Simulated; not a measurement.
The numbers below are computed, except where a source is named.
Spin polarisation of the 5f2 shell in the protactinium ion Pa2+. Start: [Rn] 5f(up 1, down 1) 6d(up 0.5, down 0.5); electrons of 5f are moved from spin down to spin up, other shells keep equal spins. Code: a radial shooting solver on a logarithmic mesh with Libxc functionals. Model: scalar-relativistic Kohn-Sham, PBEsol, spin-polarised, spherical densities, finite nucleus; Fermi nuclear charge, rms radius of each element as measured or else 0.836 A^(1/3) + 0.57 fm.

moment (Bohr magnetons)  E - E(0) (eV)  e(5f up) (eV)  e(5f down) (eV)  6d down minus up (eV)
0                                0.000        -15.108          -15.108                  0.000
0.5                             -0.032        -15.233          -14.975                  0.121
1                               -0.129        -15.350          -14.834                  0.243
1.5                             -0.290        -15.459          -14.685                  0.365
2                               -0.516        -15.560          -14.528                  0.487

At moment 2 the spin-polarisation energy is -0.516 eV and the 5f exchange splitting 1.031 eV, that is 0.516 eV per Bohr magneton; E = -I m^2/4 would give I = 0.516 eV.

Timing: 5 timed runs behind this took 0.33 s of wall time each, on one thread (processor not recorded).
